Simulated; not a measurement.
Gas-phase electronic energies from the program, PBE0-D4/def2-TZVP geometries. CCSD(T)/CBS adds triple-zeta CCSD(T) − MP2 to the extrapolated MP2 energy (def2 sets, frozen cores). This one scheme is used for every species. Functionals use def2-TZVPP. B3LYP here is the variant with VWN-RPA as its local correlation; programs differ in this. One conformer a species, not always the lowest.

`N[C@H]1O[Si@@H]1[SiH3]` + H–F → `F[C@H]1O[Si@H]1[SiH3]` + NH₃  (substitution at a C–N bond)

```
             level  ΔE (kcal/mol)
            PBE-D4            3.3
         r2SCAN-D4            2.4
           ωB97X-V            2.5
             B3LYP            1.7
SCS-MP2/def2-TZVPP            5.3
CCSD(T)/def2-TZVPP            4.7
    MP2/def2-QZVPP            7.3
     MP2/CBS(def2)            7.6
```

Task: What does CCSD(T)/CBS give? (Best estimate.)

Result: the program gave: +5.4 kcal/mol. The listed levels differ from it by -2.1, -3.0, -2.9, -3.7, -0.1, -0.7, 1.9, 2.2 kcal/mol.

Largest T1 diagnostic among the species: 0.016.

From PBE to PBE0 (25 % exact exchange), in def2-TZVPP and without D4, ΔE moves by +0.8 kcal/mol. In def2-TZVPP, CCSD(T) changes the Hartree–Fock value by +3.7 kcal/mol (the triples alone add +0.4 kcal/mol) and MP2 changes it by +5.9 kcal/mol. The D4 term adds +1.3 kcal/mol with B3LYP and +0.7 kcal/mol with PBE0; it sums over pairs of atoms, weighted by their polarisabilities, and B3LYP, whose exchange is more repulsive, gets the larger term.

CCSD(T)/CBS has its own doubt, a few kJ/mol and more with outer-core shells, so smaller differences from it don't rank the levels.

Wall times of runs on species here (2 to 12 atoms): PBE0-D4/def2-TZVPP single point (4 runs), 0.15 to 3.8 s each; wB97X-V/def2-TZVPP single point (4 runs), 0.4 to 9.5 s each; PBE0-D4/def2-TZVP vibrational analysis (3 runs), 1.2 s to 3.1 min each; CCSD(T)/def2-TZVPP single point (4 runs), 0.25 s to 3.5 min each. They ran on 2 to 4 threads of various AMD EPYC and Arm Neoverse processors (where recorded). Some hosts were shared with other jobs. The program was a development build.
